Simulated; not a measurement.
Dispersion coefficients C6 (hartree bohr^6) between ground-configuration atoms and ions, from the Casimir-Polder integral (3/pi) of alpha_A(iw) alpha_B(iw). Calculated with a radial shooting solver on a logarithmic mesh with Libxc functionals: scalar-relativistic Kohn-Sham, LB94 model potential, spin-polarised, spherical densities, finite nucleus; open shells are filled with parallel spins first (spin-orbit coupling, left out, can overturn this in heavy ions); Fermi nuclear charge, rms radius of each element as measured or else 0.836 A^(1/3) + 0.57 fm. Response by self-consistent Sternheimer equations with the Hartree and adiabatic LDA kernel, the relativistic mass of each level held fixed and spin-orbit coupling left out. For heavy and open-shell atoms this level of theory can miss by tens of per cent.

| C6 | Os+ | Cf2+ | F+ | Pd+ | Ni | Si | C+ | Mo3+ |
|---|---|---|---|---|---|---|---|---|
| Os+ | 190.2 |  |  |  |  |  |  |  |
| Cf2+ | 114.3 | 76.17 |  |  |  |  |  |  |
| F+ | 22.95 | 15.75 | 3.289 |  |  |  |  |  |
| Pd+ | 108.7 | 69.73 | 14.30 | 64.88 |  |  |  |  |
| Ni | 209.1 | 116.0 | 22.58 | 113.1 | 245.9 |  |  |  |
| Si | 236.5 | 128.3 | 24.82 | 126.4 | 280.8 | 321.9 |  |  |
| C+ | 51.57 | 30.77 | 6.176 | 29.45 | 56.53 | 64.15 | 14.07 |  |
| Mo3+ | 67.04 | 44.56 | 9.226 | 40.94 | 67.71 | 75.07 | 18.12 | 26.14 |

Static polarisabilities (bohr^3): Os+ ([Xe] 4f14 5d6 6s1) 23.67, Cf2+ ([Rn] 5f10) 10.49, F+ ([He] 2s2 2p4) 1.792, Pd+ ([Kr] 4d9) 10.63, Ni ([Ar] 3d8 4s2) 34.96, Si ([Ne] 3s2 3p2) 39.95, C+ ([He] 2s2 2p1) 6.046, Mo3+ ([Kr] 4d3) 5.792. The combination rule 2 Ca Cb / ((alpha_b/alpha_a) Ca + (alpha_a/alpha_b) Cb) gives 130.9 for Si-Cf2+, against 128.3 from the integral.

Cost: 8 timed runs behind this needed 0.21 to 4.3 s of wall time each (median 0.79 s), on one thread (processor not recorded).
